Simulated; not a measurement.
Reactions of BF$_{2}$H$_{3}$Si (`FB(F)[SiH3]`).

Computed with an electronic-structure code on PBE0-D4/def2-TZVP structures; ΔE is electronic, products minus reactants. CBS: MP2 limit from def2 TZ/QZ plus the TZ coupled-cluster correction, frozen cores. This one scheme is used for every species. For Se outer-core shells are correlated without core-valence functions, which leaves a few kJ/mol of doubt a bond. Scalar relativity is left out up to krypton. Each species was taken in one conformer, which may not be the lowest.

Problem. Order these by ΔE at CCSD(T)/CBS, lowest first. (Best estimate.)
A. `FB(F)[SiH3]` + `C[SeH]` → `C[Se]B(F)F` + SiH₄
B. `FB(F)[SiH3]` + `CC[SiH2]O` → `CC[SiH2]O[SiH3]` + `FBF`
C. `FB(F)[SiH3]` + CH₄ → `CB(F)F` + SiH₄
D. `FB(F)[SiH3]` + H₂ → `FBF` + SiH₄
E. `FB(F)[SiH3]` + `N[SiH3]` → `N[SiH2]B(F)F` + SiH₄
F. `FB(F)[SiH3]` + `N=C=O` → `O=C=NB(F)F` + SiH₄
G. `FB(F)[SiH3]` + `C[SiH2]BN` → `C[SiH2]B[SiH3]` + `NB(F)F`

Solution. B (-131.8 kJ/mol), F (-117.0 kJ/mol), A (-81.4 kJ/mol), D (-45.8 kJ/mol), C (-31.9 kJ/mol), E (+2.5 kJ/mol), G (+23.3 kJ/mol).

Largest T1 diagnostic: 0.018, for `N=C=O`.

Wall times of runs on species here: PBE0-D4/def2-TZVP vibrational analysis (15 runs), 0.15 s to 3.2 min each. They ran on 2 to 4 threads of various AMD EPYC, Arm Neoverse and Intel Xeon processors (where recorded). Some shared hosts; development build.
